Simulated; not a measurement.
Reactions of C₃H₆FNSi, SMILES `C=NC(F)=C[SiH3]`.

Program: an electronic-structure code. Geometries: PBE0-D4/def2-TZVP. ΔE: electronic, gas phase. CBS: MP2 limit from def2 TZ/QZ plus the TZ coupled-cluster correction, frozen cores. This one scheme is used for every species. Double bonds are as drawn, so ΔE can hold a change between cis and trans. Functionals use def2-TZVPP. B3LYP here is the variant with VWN-RPA as its local correlation; programs differ in this. def2 core potentials past Kr. For Br, Ge, In, Se, Sn outer-core shells are correlated without core-valence functions, which leaves a few kJ/mol of doubt a bond. Scalar relativity is left out up to krypton. Each species was taken in one conformer, which may not be the lowest.

| reaction | CCSD(T)/CBS(def2) (kJ/mol) |
| --- | --- |
| `C=N/C(F)=C/[SiH3]` + `[NH2][SnH]([OH])[F]` → `[NH2][SnH]([F])[O][SiH3]` + `C=NC(=C)F` | -99 |
| `C=N/C(F)=C/[SiH3]` + HBr → `F/C(Br)=C\[SiH3]` + `C=N` | ? |
| `C=N/C(F)=C/[SiH3]` + `[GeH3][SeH]` → `[SiH3][Se][GeH3]` + `C=NC(=C)F` | -64 |
| `C=N/C(F)=C/[SiH3]` + `[CH3][In]([OH])[F]` → `[CH3][In]([F])[O][SiH3]` + `C=NC(=C)F` | ? |
| `C=N/C(F)=C/[SiH3]` + H₂S → `F/C(S)=C\[SiH3]` + `C=N` | 29 |
| `C=N/C(F)=C/[SiH3]` + `N[SiH3]` → `[SiH3]N[SiH3]` + `C=NC(=C)F` | -51 |
| `C=N/C(F)=C/[SiH3]` + `BO[SiH2]S` → `BO[SiH2]S[SiH3]` + `C=NC(=C)F` | -59 |

Q: Fill in the missing values. (Best estimate.)

A: Computed: `C=N/C(F)=C/[SiH3]` + HBr → `F/C(Br)=C\[SiH3]` + `C=N`: +45.0 kJ/mol; `C=N/C(F)=C/[SiH3]` + `[CH3][In]([OH])[F]` → `[CH3][In]([F])[O][SiH3]` + `C=NC(=C)F`: -102.7 kJ/mol.

Largest T1 diagnostic: 0.016, for `[CH3][In]([OH])[F]`.

Wall-clock times of runs on species here (2 to 12 atoms): PBE0-D4/def2-TZVPP single point (17 runs), 0.25 to 9.5 s each on 2 to 4 threads; PBE0-D4/def2-TZVP vibrational analysis (14 runs), 2.9 s to 3.1 min each on 2 to 4 threads, plus one NVIDIA H100 GPU for one of the runs. They ran on various AMD EPYC, Arm Neoverse and Intel Xeon processors (where recorded). Some hosts and some GPUs were shared, and the program was a development build.
